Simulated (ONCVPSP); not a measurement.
# Pseudopotential generation for Al: ONCV, PBEsol, non-relativistic.

aluminium (Al), optimised norm-conserving Vanderbilt (ONCV), made with ONCVPSP 4.0.1 (PBEsol, non-relativistic). Core [Ne], reference 3s2 3p1. Waves: 3s: rc 2.05 bohr, ncon 4, nbas 8, qcut 2.7 1/bohr, 2 projectors, debl 1.3 Ha; 3p: rc 0.60 bohr, ncon 3, nbas 8, qcut 13.1 1/bohr, 1 projector. Local part: polynomial inside 0.50 bohr (lpopt 5, dvloc0 0 Ha). Core correction: polynomial model core, fcfact 0.6.

All-electron outer shells of the reference configuration (PBEsol, non-relativistic, ld1.x):

| shell | level (eV) | outermost node (bohr) | outermost maximum (bohr) |
| --- | --- | --- | --- |
| 2s | -107.40 | 0.17 | 0.50 |
| 2p | -69.58 | – | 0.43 |
| 3s | -7.69 | 0.80 | 2.09 |
| 3p | -2.70 | 0.82 | 2.64 |

Question: Does the generator finish with these settings?

Answer: No. ONCVPSP 4.0.1 stopped with "oncvpsp: lschvkbb ERROR 2 1 100": the bound-state solver with the separable projectors failed. The 3p radius of 0.60 bohr lies inside the outermost node of the all-electron wave at 0.82 bohr.

The ONCVPSP run behind this lasted 0.84 s of wall time on one thread (processor not recorded).
